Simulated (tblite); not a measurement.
C₄H₁₁NO₃Si.
Z-matrix (Å and degrees, GFN2-xTB geometry), rows numbered from 1:
```
C 
O   1  1.4129
C   2  1.3936  1  113.67
C   3  1.5450  2  107.13  1  -178.80
O   4  1.3901  3  108.51  2  -103.86
Si  5  1.6440  4  112.54  3    -6.70
C   6  1.8897  5  113.21  4   116.25
N   6  1.7148  5  110.94  4  -119.45
O   3  1.3824  2  112.12  1    62.64
H   1  1.0965  2  110.54  3    61.50
H   1  1.0933  2  110.91  3   -59.57
H   1  1.0875  2  106.21  3  -179.28
H   3  1.1051  2  109.87  1   -56.88
H   4  1.0924  3  108.56  2    15.50
H   4  1.0939  3  110.67  2   136.14
H   7  1.0845  6  111.00  5  -178.35
H   7  1.0856  6  111.92  5   -57.58
H   7  1.0840  6  110.00  5    62.48
H   8  1.0063  6  121.00  5    68.26
H   8  1.0028  6  119.68  5  -145.45
```

Method: GFN2-xTB as coded in tblite; computed harmonic values from a numerical Hessian at the method's own geometry, unscaled. Against measured fundamentals such values can be off by several per cent, at times by over 20. One conformer, not necessarily the lowest.

Harmonic wavenumbers (cm⁻¹): 39.9, 77.0, 81.9, 88.7, 118.0, 168.7, 187.0, 192.1, 223.6, 260.8, 282.9, 363.9, 400.4, 451.5, 555.6, 703.6, 724.2, 770.8, 782.8, 813.5, 842.7, 863.9, 883.9, 957.0, 978.1, 1045.0, 1074.1, 1101.9, 1132.5, 1136.6, 1166.6, 1201.1, 1270.4, 1295.3, 1331.6, 1374.3, 1391.0, 1458.4, 1462.4, 1476.1, 1482.7, 1484.3, 1505.6, 2812.7, 2911.1, 2933.0, 2955.7, 2965.9, 3028.9, 3047.3, 3058.6, 3066.9, 3490.8, 3556.5.

A = 2324, B = 1034, C = 919.3 MHz; mass 149.051 u (most abundant isotopes); point group C1, symmetry number 1.

Question: Zero-point energy?

Answer: ½Σν̃ = 34515 cm⁻¹ = 98.68 kcal/mol.

Question: What is S at 200 K and 1 bar for an ideal gas of classical rigid rotors and harmonic oscillators?

Answer: Translation 38.95, rotation 28.18, vibration 25.90: S = 93.0 cal/(mol K).

Question: And Cp and H(200 K) − H(0)?

Answer: Cp = 33.29 cal/(mol K), of which vibrations give 25.34 (their classical limit is 54 R = 107.3); H(200 K) − H(0) = 4.36 kcal/mol without the zero-point energy, 2.77 from vibrations.

Question: What must be added to the electronic energy to get the Gibbs energy at 200 K and 1 bar?

Answer: ZPE + [H(200 K) − H(0)] − T·S = 98.68 + 4.36 − 18.60 = 84.44 kcal/mol.

Question: Which modes carry the vibrational entropy at 200 K?

Answer: 39.9 cm⁻¹: 4.47; 77.0 cm⁻¹: 3.19; 81.9 cm⁻¹: 3.07; 88.7 cm⁻¹: 2.91; 118.0 cm⁻¹: 2.37; 168.7 cm⁻¹: 1.72 cal/(mol K); the other 48 give 8.16 together.

Question: How do the functions run with temperature in this model?

Answer: 
```
 T (K)  S (cal/(mol K))  Cp (cal/(mol K))  H − H(0) (kcal/mol)  G − H(0) (kcal/mol)  ln q(vib)
   150             84.2              28.5                 2.82                -9.81       4.28
   250            101.0              38.3                 6.15               -19.10       7.77
298.15            108.1              43.2                 8.11               -24.13       9.36
   400            122.3              53.3                13.03               -35.88      12.58
   600            147.0              68.9                25.35               -62.87      18.55
   900            178.0              83.7                48.43              -111.79      26.71
```

q(vib) and H(0) count from the zero-point level.

Hindered rotation and anharmonicity are outside this model. Other conformers, if any are populated, would add a mixing term that is left out. The structure is chiral; the term R ln 2 for an equal mix with its mirror image is left out.

Timing: the GFN2-xTB harmonic vibrations run behind this (20 atoms in its input) took 0.87 s (wall time) on one thread of Arm Neoverse V1. The host was shared with other jobs, which can slow a run.
